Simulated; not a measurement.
Results of a calculation; reference values are marked as such.
Task: These are the eigenvalues of the occupied orbitals of an atom or ion with whole-number occupations (eV). Level of theory: scalar-relativistic Kohn-Sham, r2SCAN, spin-unpolarised, spherical densities, finite nucleus; meta-GGA in the generalised Kohn-Sham scheme; Fermi nuclear charge, rms radius of each element as measured or else 0.836 A^(1/3) + 0.57 fm (a radial shooting solver on a logarithmic mesh with Libxc functionals).

| orbital | eigenvalue |
|---|---|
| 1s | -122324.0 |
| 2s | -23109.33 |
| 2p | -19064.70 |
| 3s | -5900.106 |
| 3p | -4779.203 |
| 3d | -3833.559 |
| 4s | -1540.182 |
| 4p | -1173.040 |
| 4d | -811.8497 |
| 4f | -433.7480 |
| 5s | -355.2931 |
| 5p | -240.8674 |
| 5d | -121.5326 |
| 6s | -62.3598 |
| 6p | -34.5245 |
| 5f | -14.0697 |
| 7s | -10.9006 |
| 7p | -6.4954 |

Which element is it, and in what charge state? The configuration may be excited.

Result: Z = 94, plutonium, charge +1: Pu+ in [Rn] 5f5 7s1 7p1. The list shows which subshells hold electrons but not how many an open one holds; the 1s level, -4495.3 hartree, gives Z - s = 94.8 by -(Z - s)^2/2, which with screening and relativity narrows Z to a few neighbours, and the depths of the outer levels then fix element, charge and occupations together.

The calculation behind this needed 0.16 s of wall time on one thread (processor not recorded).
